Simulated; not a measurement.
Values are calculated unless marked as measured or tabulated.
Q: The thorium ion Th58+, configuration [Ar] 3d10 4s2 4p2 (the NIST ground configuration). Code: a radial shooting solver on a logarithmic mesh with Libxc functionals. Model: Dirac Kohn-Sham, LB94 model potential, spin-unpolarised, spherical densities, finite nucleus; open shells fill j = l - 1/2 first; Fermi nuclear charge, rms radius 5.7848 fm. Some entries of the table are withheld. Estimate them.

orbital,occ.,eigenvalue (eV),r(max) (bohr)
1s1/2,2,-113434.6,(1)
2s1/2,2,-23786.62,0.05011
2p1/2,2,(2),(3)
2p3/2,4,(4),(5)
3s1/2,2,-8345.410,0.1403
3p1/2,2,-8031.811,0.1298
3p3/2,4,-7207.738,0.1465
3d3/2,4,-6711.941,0.1124
3d5/2,6,-6539.621,0.1169
4s1/2,2,-4102.469,0.2947
4p1/2,2,(6),0.2883
4p3/2,0,(7),0.3142

A: 
(1) 1s1/2 r(max) (bohr): 0.008446
(2) 2p1/2 eigenvalue (eV): -23092.11
(3) 2p1/2 r(max) (bohr): 0.03589
(4) 2p3/2 eigenvalue (eV): -19621.44
(5) 2p3/2 r(max) (bohr): 0.04458
(6) 4p1/2 eigenvalue (eV): -3965.408
(7) 4p3/2 eigenvalue (eV): -3678.594

Cost: the run behind this took 0.08 s (wall time) on one thread (processor not recorded).
